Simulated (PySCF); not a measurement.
Compound: C7H6S.
Bonds: C1–C2, C2–C3 (triple), C3–C4, C4–C5 (aromatic), C5–C6 (aromatic), C6–C7 (aromatic), C7–S8 (aromatic), C4–S8 (aromatic). Hydrogens: H9, H10, H11 on C1; H12 on C5; H13 on C6; H14 on C7.

The same species was optimised twice, with GFN2-xTB and with PBE0-D3(BJ)/def2-SVP (PySCF), and the same property calculations (PySCF, gas phase) were run on both structures.

| coordinate | GFN2-xTB | PBE0-D3(BJ)/def2-SVP | change |
| --- | --- | --- | --- |
| C3–C4 (Å) | 1.398 | 1.413 | +0.015 |
| C6–C7 (Å) | 1.358 | 1.372 | +0.014 |
| C4–C5 (Å) | 1.368 | 1.382 | +0.014 |
| C2≡C3 (Å) | 1.205 | 1.216 | +0.011 |
| C5–C6 (Å) | 1.409 | 1.418 | +0.009 |
| C1–C2 (Å) | 1.443 | 1.451 | +0.008 |
| C4–S8 (Å) | 1.744 | 1.738 | -0.006 |
| C7–S8 (Å) | 1.719 | 1.714 | -0.005 |
| C4–S8–C7 (°) | 90.9 | 92.1 | +1.2 |
| C1–C2–C3 (°) | 178.9 | 179.9 | +1.0 |
| C3–C4–C5 (°) | 128.1 | 128.9 | +0.8 |
| C2–C3–C4 (°) | 178.8 | 179.5 | +0.7 |
| C5–C4–S8 (°) | 111.1 | 110.5 | -0.6 |
| C6–C7–S8 (°) | 112.4 | 111.9 | -0.5 |
| C5–C6–C7 (°) | 112.8 | 112.5 | -0.3 |
| C3–C4–S8 (°) | 120.8 | 120.7 | -0.1 |

Rotational constants: A = 5215, B = 929.0, C = 792.5 MHz (GFN2-xTB) against A = 5234, B = 912.7, C = 781.0 MHz (PBE0-D3(BJ)/def2-SVP).

On the GFN2-xTB structure: lowest singlet, TDDFT (eV) 4.82 [wB97X-D/def2-SVPD]; lowest triplet, Tamm–Dancoff (eV) 3.21 [wB97X-D/def2-SVPD]; isotropic polarisability (au) 104.2 [wB97X-D/def2-SVPD]; HOMO (eV) -7.99 [wB97X-D/def2-SVPD]; LUMO (eV) 0.68 [wB97X-D/def2-SVPD]; dipole (D) 0.74 [wB97X-D/def2-SVPD]; HOMO (eV) -6.28 [PBE0/pcSseg-1]; LUMO (eV) -0.95 [PBE0/pcSseg-1]; dipole (D) 0.72 [PBE0/pcSseg-1]; GIAO shielding of C1 (ppm) 180.8 [PBE0/pcSseg-1]; GIAO shielding of C2 (ppm) 85.2 [PBE0/pcSseg-1]; GIAO shielding of C3 (ppm) 107.0 [PBE0/pcSseg-1]; GIAO shielding of C4 (ppm) 52.3 [PBE0/pcSseg-1]; GIAO shielding of C5 (ppm) 49.9 [PBE0/pcSseg-1]; GIAO shielding of C6 (ppm) 56.2 [PBE0/pcSseg-1]; GIAO shielding of C7 (ppm) 52.1 [PBE0/pcSseg-1]; GIAO shielding of S8 (ppm) 240.9 [PBE0/pcSseg-1].

Problem. What do these properties become on the PBE0-D3(BJ)/def2-SVP structure?

Solution. 
| property | level | on GFN2-xTB | on PBE0-D3(BJ)/def2-SVP | change |
| --- | --- | --- | --- | --- |
| lowest singlet, TDDFT (eV) | wB97X-D/def2-SVPD | 4.82 | 4.79 | -0.03 |
| lowest triplet, Tamm–Dancoff (eV) | wB97X-D/def2-SVPD | 3.21 | 3.18 | -0.03 |
| isotropic polarisability (au) | wB97X-D/def2-SVPD | 104.2 | 106.0 | +1.8 |
| HOMO (eV) | wB97X-D/def2-SVPD | -7.99 | -8.00 | -0.01 |
| LUMO (eV) | wB97X-D/def2-SVPD | 0.68 | 0.63 | -0.05 |
| dipole (D) | wB97X-D/def2-SVPD | 0.74 | 0.69 | -0.05 |
| energy, GFN2-xTB geometry as zero (kcal/mol) | wB97X-D/def2-SVPD | 0.0 | -1.1 | -1.1 |
| HOMO (eV) | PBE0/pcSseg-1 | -6.28 | -6.30 | -0.02 |
| LUMO (eV) | PBE0/pcSseg-1 | -0.95 | -1.00 | -0.05 |
| dipole (D) | PBE0/pcSseg-1 | 0.72 | 0.67 | -0.05 |
| energy, GFN2-xTB geometry as zero (kcal/mol) | PBE0/pcSseg-1 | 0.0 | -0.3 | -0.3 |
| GIAO shielding of C1 (ppm) | PBE0/pcSseg-1 | 180.8 | 178.5 | -2.3 |
| GIAO shielding of C2 (ppm) | PBE0/pcSseg-1 | 85.2 | 84.6 | -0.6 |
| GIAO shielding of C3 (ppm) | PBE0/pcSseg-1 | 107.0 | 106.0 | -1.0 |
| GIAO shielding of C4 (ppm) | PBE0/pcSseg-1 | 52.3 | 51.7 | -0.6 |
| GIAO shielding of C5 (ppm) | PBE0/pcSseg-1 | 49.9 | 47.3 | -2.6 |
| GIAO shielding of C6 (ppm) | PBE0/pcSseg-1 | 56.2 | 53.5 | -2.7 |
| GIAO shielding of C7 (ppm) | PBE0/pcSseg-1 | 52.1 | 50.7 | -1.4 |
| GIAO shielding of S8 (ppm) | PBE0/pcSseg-1 | 240.9 | 239.5 | -1.4 |

The heavy atoms differ by 0.021 Å rms after alignment. Among bonds between heavy atoms C3–C4, C4–C5 and C6–C7 change most and about equally (+0.014 to +0.015 Å). Changes are differences of the printed values. Neither structure is proved a minimum here.

The pairwise dispersion term of wB97X-D wasn't added to the energies; at a given geometry it leaves orbitals and properties as they are.

Wall time of the runs with 14 atoms in the input: PBE0/pcSseg-1 NMR shielding (2 runs), 22 to 29 s each; PBE0-D3(BJ)/def2-SVP geometry optimisation, 54 s; TDDFT wB97X-D/def2-SVPD (2 runs), 32 s to 2.8 min each. They ran on one thread (processor not recorded). The times give a sense of scale, and aren't a controlled comparison.
